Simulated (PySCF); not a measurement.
The same groups moved round the core (styrene silyl+vinyl). Gas-phase values, no solvent. One relaxed conformer stands for each flexible species; it need not be the lowest. Strings in code marks are SMILES.

Level of theory: B3LYP-D3(BJ)/def2-TZVP // B3LYP-D3(BJ)/def2-SVP run with PySCF. B3LYP has the VWN-RPA correlation part, as in Gaussian. Excitations are Tamm–Dancoff values on a coarser integration grid. The basis has no diffuse functions, so Rydberg states are missing or too high.

| species | HOMO (eV) | brightest of the four lowest singlets (TDA) (eV) |
|---|---|---|
| `C=CC(=C)c1ccccc1[SiH3]` (C–C–C–C torsion -176°, C–C–C–C torsion -110°) | -6.58 | – |
| `c1c(cccc1)/C=C(/C=C)[SiH3]` (C–C–C–Si torsion -10°, C–C–C–C torsion -148°) | -6.17 | 4.48 |
| `C=C/C=C(/[SiH3])c1ccccc1` (C–C–C–C torsion -180°, Si–C–C–C torsion -89°) | -6.63 | [?] |
| `C=C/C=C/c1ccc([SiH3])cc1` (C–C–C–C torsion 180°, C–C–C–C torsion -2°) | -6.04 | [?] |
| `c1(/C=C\C=C)cc([SiH3])ccc1` (C–C–C–C torsion -175°, C–C–C–C torsion -146°) | -6.15 | 4.55 |
| `C=C/C=C/c1ccccc1[SiH3]` (C–C–C–C torsion 180°, C–C–C–C torsion -11°) | -6.04 | 4.37 |

Problem. Fill in the missing entries.

Solution. 
- `C=C/C=C(/[SiH3])c1ccccc1` (C–C–C–C torsion -180°, Si–C–C–C torsion -89°), brightest of the four lowest singlets (TDA) (eV): 5.27
- `C=C/C=C/c1ccc([SiH3])cc1` (C–C–C–C torsion 180°, C–C–C–C torsion -2°), brightest of the four lowest singlets (TDA) (eV): 4.33
